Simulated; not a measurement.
Charge is removed step by step from the 7s down level of neutral fermium, starting from [Rn] 5f12 7s(up 1, down 1). All-electron calculation, scalar-relativistic Kohn-Sham, LDA (Slater exchange, Perdew-Wang correlation), spin-polarised, spherical densities, finite nucleus; open shells are filled with parallel spins first (spin-orbit coupling, left out, can overturn this in heavy ions); Fermi nuclear charge, rms radius 5.89 fm (estimated from 0.836 A^(1/3) + 0.57 fm). Program: a radial shooting solver on a logarithmic mesh with Libxc functionals.

| removed (e) | E - E(0) (eV) | eigenvalue (eV) | E minus straight line (eV) |
|---|---|---|---|
| 0 | 0.000 | -4.204 | 0.000 |
| 0.1 | 0.445 | -4.702 | -0.231 |
| 0.2 | 0.940 | -5.206 | -0.411 |
| 0.3 | 1.485 | -5.716 | -0.541 |
| 0.4 | 2.082 | -6.231 | -0.620 |
| 0.5 | 2.731 | -6.750 | -0.647 |
| 0.6 | 3.431 | -7.271 | -0.622 |
| 0.7 | 4.184 | -7.794 | -0.545 |
| 0.8 | 4.989 | -8.317 | -0.415 |
| 0.9 | 5.846 | -8.839 | -0.234 |
| 1 | 6.755 | -9.353 | 0.000 |

Removing the whole electron costs 6.755 eV by Delta-SCF, against 4.204 eV from minus the eigenvalue at the starting occupation. Slater's transition state (half an electron removed) gives 6.750 eV. Integrating minus the eigenvalue over the occupation (Janak's theorem) gives 6.760 eV. In this scalar-relativistic scheme the density is built from large components alone, so the theorem holds only approximately. The mean slope of the eigenvalue, de/dn, is 5.15 eV per electron. Ionisation energy of Fm in the NIST Atomic Spectra Database: 6.5 eV (semi-empirical).

Cost: 11 timed runs behind this took 0.4 to 0.5 s of wall time each (median 0.42 s), on one thread (processor not recorded).
